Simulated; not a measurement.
Program: an electronic-structure code.

Input file:

```yaml
crystal:
  periodic: [false, false, false]
  atoms:
    - { symbol: O, position_ang: [-2.702503, -0.798691, 0.626482] }
    - { symbol: Si, position_ang: [-1.918777, -0.625392, -0.829712] }
    - { symbol: Si, position_ang: [0.393528, -1.094911, -0.577754] }
    - { symbol: C, position_ang: [1.182453, -0.055485, 0.796135] }
    - { symbol: Ge, position_ang: [1.470647, 1.860595, 0.444227] }
    - { symbol: H, position_ang: [-2.799375, -1.654879, 1.011627] }
    - { symbol: H, position_ang: [-2.147151, 0.768271, -1.262517] }
    - { symbol: H, position_ang: [-2.500421, -1.537371, -1.850094] }
    - { symbol: H, position_ang: [1.090867, -0.867616, -1.872421] }
    - { symbol: H, position_ang: [0.536561, -2.540113, -0.246577] }
    - { symbol: H, position_ang: [0.56196, -0.14209, 1.693157] }
    - { symbol: H, position_ang: [2.155534, -0.488952, 1.045228] }
    - { symbol: H, position_ang: [0.14189, 2.555703, 0.110197] }
    - { symbol: H, position_ang: [2.082833, 2.530446, 1.68367] }
    - { symbol: H, position_ang: [2.429953, 2.039885, -0.74265] }
basis:
  gaussian: { orbitals: def2-SVP }
hamiltonian:
  xc: hf
neb:
  order_check: false
  images: 9
  f_tol: 0.5
  max_iterations: 8
  initial_path: idpp
  final_atoms:
    - { symbol: O, position_ang: [-2.07786427, 0.66774519, -0.75660814] }
    - { symbol: Si, position_ang: [-1.80220764, -0.96689224, -0.63041641] }
    - { symbol: Si, position_ang: [0.54638741, -1.22001572, -0.66708026] }
    - { symbol: C, position_ang: [1.39555875, -0.24319266, 0.71325394] }
    - { symbol: Ge, position_ang: [1.09888358, 1.70623358, 0.81455148] }
    - { symbol: H, position_ang: [-2.94762222, 1.02205725, -0.66097196] }
    - { symbol: H, position_ang: [-2.45166341, -1.70386484, -1.7450809] }
    - { symbol: H, position_ang: [-2.3935208, -1.49350828, 0.62925911] }
    - { symbol: H, position_ang: [1.0454747, -0.76555552, -1.9911331] }
    - { symbol: H, position_ang: [0.87029141, -2.66667479, -0.53837445] }
    - { symbol: H, position_ang: [1.11030587, -0.67052063, 1.67904553] }
    - { symbol: H, position_ang: [2.47336414, -0.402221, 0.6130329] }
    - { symbol: H, position_ang: [-0.25086975, 2.01347978, 1.47227895] }
    - { symbol: H, position_ang: [2.21179018, 2.32683197, 1.67673604] }
    - { symbol: H, position_ang: [1.14969104, 2.34549791, -0.57949473] }
  optimiser: quickmin
```

Command:

```bash
$ dft run input.yaml --threads 2 --pin off --max-ram 3072MiB --backend cpu --events-out ev --progress --plain --runs-dir out
```

What happens when this is run?

The input was rejected before any iteration.

```
Error: YAML parse error: error: line 45 column 14: unknown variant `quickmin`, expected one of quadratic_models, fire, lbfgs
  --> <input>:45:14
   |
43 |     - { symbol: H, position_ang: [2.21179018, 2.32683197, 1.67673604] }
44 |     - { symbol: H, position_ang: [1.14969104, 2.34549791, -0.57949473] }
45 |   optimiser: quickmin
   |              ^ unknown variant `quickmin`, expected one of quadratic_models, fire, lbfgs
```

The run behind this (15 atoms in its input) lasted 0.02 s of wall time on 2 threads of Intel Xeon 6975P-C (Granite Rapids). The host was shared with other jobs. The program was a development build.
